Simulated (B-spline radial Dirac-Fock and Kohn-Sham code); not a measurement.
# X-ray lines that fill the M5 vacancy in Ac

System: atomic actinium, [Rn] 6d2 7s1 (an excited configuration).

Calculated with an atomic code on a B-spline grid, using independent-particle rates on relativistic LDA orbitals of the hole state (multipoles up to L = 3, Coulomb Auger matrix elements, transition energies from Dirac-Fock).

```csv
line,multipole,energy (eV),width (meV),share (%)
Mζ1 (M5-N3),E1,2291.2,3.76,2.84
Mα2 (M5-N6),E1,2904.5,6.22,4.68
Mα1 (M5-N7),E1,2913.1,122,91.7
M5-O3,E1,3045.3,0.835,0.629
M5-P3,E1,3205.8,0.137,0.103
```

The listed lines hold 100.0 % of the radiative rate. The radiative width is 0.133 eV in the length form and 0.133 eV in the velocity form; the two differ because the transition energies are not eigenvalue differences of the potential that gave the orbitals.
